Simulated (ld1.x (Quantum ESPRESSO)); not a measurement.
**Transferability test, PAW potential for Ca (Z = 20)**

Ca (Z = 20), PAW, made with ld1.x (Quantum ESPRESSO) 7.5 (PBE, scalar-relativistic). Core [Ne], reference 3s2 3p6 3d0 4s2 4p0. Waves: 3s (bound): rcut 1.60, rcutus 1.90 bohr; 4s (bound): rcut 1.60, rcutus 1.90 bohr; 3p (bound): rcut 1.80, rcutus 1.90 bohr; 4p (bound, empty): rcut 1.80, rcutus 1.90 bohr; 3d (bound, empty): rcut 2.40, rcutus 3.25 bohr; 3d channel at 0.65 Ry: rcut 2.40, rcutus 3.25 bohr. Local part: all-electron potential smoothed inside 2.15 bohr (lloc = -2). Core correction: Bessel-smoothed model core, default radius (core density twice the valence density). Augmentation charge: PSQ, inside the norm-conserving radii.

Energies are relative to the spin-unpolarised reference configuration 3s2 3p6 3d0 4s2 4p0; without spin polarisation the order of configurations can differ from experiment. The frozen-core shift is the all-electron ΔE with the core orbitals held at their reference shape minus the fully relaxed ΔE.

| valence configuration | charge | ΔE all-electron (eV) | error AE − PS (meV) | frozen-core shift (meV) |
| --- | --- | --- | --- | --- |
| 3s2 3p6 3d0 4s1 4p0 | +1 | 6.309 | -0.1 | +0.1 |
| 3s2 3p6 3d0 4s0 4p0 | +2 | 18.130 | -0.6 | +0.3 |
| 3s2 3p6 3d0 4s1.5 4p0 | +0.5 | 2.504 | -0.1 | 0.0 |
| 3s2 3p6 3d0.5 4s1.5 4p0 | 0 | 1.053 | -1.0 | +0.9 |
| 3s1 3p6 3d0 4s2 4p0 | +1 | 54.229 | -6.0 | +4.7 |
| 3s2 3p5 3d0 4s2 4p0 | +1 | 34.668 | -7.2 | +5.3 |
| 3s2 3p6 3d0 4s1 4p1 | 0 | 2.422 | 0.0 | 0.0 |

Levels in the configuration 3s2 3p6 3d0 4s1 4p0:

```tsv
level	all-electron (eV)	pseudo (eV)
3s	-53.993	-53.992
3p	-34.881	-34.881
4s	-8.965	-8.965
```

The run behind this took 3 s on one thread (processor not recorded).
